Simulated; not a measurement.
Ionisation ladder of caesium, from Cs22+ to Cs43+. Each ion is in the ground configuration listed by NIST, and IE = E(next ion) - E(this ion). Method: scalar-relativistic Kohn-Sham, BLYP, spin-polarised, spherical densities, finite nucleus; open shells are filled with parallel spins first (spin-orbit coupling, left out, can overturn this in heavy ions); Fermi nuclear charge, rms radius 4.8041 fm; computed with a radial shooting solver on a logarithmic mesh with Libxc functionals.

[
 {"species": "Cs22+", "configuration": "[Ar] 3d10 4s2 4p3", "E (hartree)": "-7572.4017", "IE, Delta-SCF (eV)": "711.39", "<r> HOMO (bohr)": "0.645", "IE, NIST (eV)": "700", "kind": "theory", "error (eV)": "+11.4"},
 {"species": "Cs23+", "configuration": "[Ar] 3d10 4s2 4p2", "E (hartree)": "-7546.2587", "IE, Delta-SCF (eV)": "745.80", "<r> HOMO (bohr)": "0.640", "IE, NIST (eV)": "753", "kind": "theory", "error (eV)": "-7.2"},
 {"species": "Cs24+", "configuration": "[Ar] 3d10 4s2 4p1", "E (hartree)": "-7518.8511", "IE, Delta-SCF (eV)": "779.94", "<r> HOMO (bohr)": "0.634", "IE, NIST (eV)": "791", "kind": "theory", "error (eV)": "-11.1"},
 {"species": "Cs25+", "configuration": "[Ar] 3d10 4s2", "E (hartree)": "-7490.1889", "IE, Delta-SCF (eV)": "881.78", "<r> HOMO (bohr)": "0.613", "IE, NIST (eV)": "875", "kind": "theory", "error (eV)": "+6.8"},
 {"species": "Cs26+", "configuration": "[Ar] 3d10 4s1", "E (hartree)": "-7457.7840", "IE, Delta-SCF (eV)": "921.44", "<r> HOMO (bohr)": "0.607", "IE, NIST (eV)": "916.1", "kind": "semi-emp.", "error (eV)": "+5.3"},
 {"species": "Cs27+", "configuration": "[Ar] 3d10", "E (hartree)": "-7423.9217", "IE, Delta-SCF (eV)": "1598.3", "<r> HOMO (bohr)": "0.265", "IE, NIST (eV)": "1592", "kind": "theory", "error (eV)": "+6.3"},
 {"species": "Cs28+", "configuration": "[Ar] 3d9", "E (hartree)": "-7365.1866", "IE, Delta-SCF (eV)": "1680.4", "<r> HOMO (bohr)": "0.262", "IE, NIST (eV)": "1672", "kind": "theory", "error (eV)": "+8.4"},
 {"species": "Cs29+", "configuration": "[Ar] 3d8", "E (hartree)": "-7303.4319", "IE, Delta-SCF (eV)": "1763.8", "<r> HOMO (bohr)": "0.259", "IE, NIST (eV)": "1757", "kind": "theory", "error (eV)": "+6.8"},
 {"species": "Cs30+", "configuration": "[Ar] 3d7", "E (hartree)": "-7238.6129", "IE, Delta-SCF (eV)": "1848.3", "<r> HOMO (bohr)": "0.256", "IE, NIST (eV)": "1848", "kind": "theory", "error (eV)": "+0.3"},
 {"species": "Cs31+", "configuration": "[Ar] 3d6", "E (hartree)": "-7170.6887", "IE, Delta-SCF (eV)": "1933.8", "<r> HOMO (bohr)": "0.253", "IE, NIST (eV)": "1936", "kind": "theory", "error (eV)": "-2.2"},
 {"species": "Cs32+", "configuration": "[Ar] 3d5", "E (hartree)": "-7099.6232", "IE, Delta-SCF (eV)": "2045.5", "<r> HOMO (bohr)": "0.249", "IE, NIST (eV)": "2029", "kind": "theory", "error (eV)": "+16.5"},
 {"species": "Cs33+", "configuration": "[Ar] 3d4", "E (hartree)": "-7024.4538", "IE, Delta-SCF (eV)": "2135.8", "<r> HOMO (bohr)": "0.246", "IE, NIST (eV)": "2137", "kind": "theory", "error (eV)": "-1.2"},
 {"species": "Cs34+", "configuration": "[Ar] 3d3", "E (hartree)": "-6945.9647", "IE, Delta-SCF (eV)": "2227.3", "<r> HOMO (bohr)": "0.244", "IE, NIST (eV)": "2230", "kind": "theory", "error (eV)": "-2.7"},
 {"species": "Cs35+", "configuration": "[Ar] 3d2", "E (hartree)": "-6864.1139", "IE, Delta-SCF (eV)": "2319.8", "<r> HOMO (bohr)": "0.241", "IE, NIST (eV)": "2329", "kind": "theory", "error (eV)": "-9.2"},
 {"species": "Cs36+", "configuration": "[Ar] 3d1", "E (hartree)": "-6778.8641", "IE, Delta-SCF (eV)": "2413.1", "<r> HOMO (bohr)": "0.239", "IE, NIST (eV)": "2422", "kind": "theory", "error (eV)": "-8.9"},
 {"species": "Cs37+", "configuration": "[Ar]", "E (hartree)": "-6690.1838", "IE, Delta-SCF (eV)": "2713.8", "<r> HOMO (bohr)": "0.267", "IE, NIST (eV)": "2683", "kind": "theory", "error (eV)": "+30.8"},
 {"species": "Cs38+", "configuration": "[Ne] 3s2 3p5", "E (hartree)": "-6590.4545", "IE, Delta-SCF (eV)": "2796.4", "<r> HOMO (bohr)": "0.265", "IE, NIST (eV)": "2767", "kind": "theory", "error (eV)": "+29.4"},
 {"species": "Cs39+", "configuration": "[Ne] 3s2 3p4", "E (hartree)": "-6487.6890", "IE, Delta-SCF (eV)": "2878.1", "<r> HOMO (bohr)": "0.263", "IE, NIST (eV)": "2859", "kind": "theory", "error (eV)": "+19.1"},
 {"species": "Cs40+", "configuration": "[Ne] 3s2 3p3", "E (hartree)": "-6381.9193", "IE, Delta-SCF (eV)": "2986.5", "<r> HOMO (bohr)": "0.261", "IE, NIST (eV)": "2945", "kind": "theory", "error (eV)": "+41.5"},
 {"species": "Cs41+", "configuration": "[Ne] 3s2 3p2", "E (hartree)": "-6272.1676", "IE, Delta-SCF (eV)": "3072.1", "<r> HOMO (bohr)": "0.260", "IE, NIST (eV)": "3118", "kind": "theory", "error (eV)": "-45.9"},
 {"species": "Cs42+", "configuration": "[Ne] 3s2 3p1", "E (hartree)": "-6159.2700", "IE, Delta-SCF (eV)": "3156.5", "<r> HOMO (bohr)": "0.258", "IE, NIST (eV)": "3214", "kind": "theory", "error (eV)": "-57.5"},
 {"species": "Cs43+", "configuration": "[Ne] 3s2", "E (hartree)": "-6043.2719", "IE, Delta-SCF (eV)": "3402.8", "<r> HOMO (bohr)": "0.265", "IE, NIST (eV)": "3392", "kind": "theory", "error (eV)": "+10.8"}
]

Reference values: NIST Atomic Spectra Database (exp. = measured, semi-emp. = semi-empirical, theory = theoretical value adopted there). The ionisation energy per charge of the ion left behind rises most, in proportion, at Cs27+ ([Ar] 3d10), from 34.127 to 57.081 eV. Open shells are spherical and high-spin; term and fine-structure splittings are not resolved. Spin-orbit splitting is averaged out at the scalar-relativistic level.

Time and hardware: 23 timed runs behind this took 0.1 to 0.18 s of wall time each (median 0.14 s), on one thread (processor not recorded).
